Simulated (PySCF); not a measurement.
These are PBE-D3(BJ)/def2-TZVP // BP86-D3(BJ)/def2-SVP in PySCF 2.14.0 values and carry that method's errors. Isolated molecules, 0 K electronic values unless said otherwise. One relaxed conformer stands for a flexible species; it need not be the lowest. 

Reference species: [Mo(CO)5(H2S)] (neutral, multiplicity 1).

* **HOMO**: -5.79 eV

Changed species: [Mo(CO)5(CNH)] (L = CNH; the reference has L = H2S).

Question: Predict the effect on the HOMO.

Answer: the HOMO decreases by 0.14 eV, to -5.93 eV.
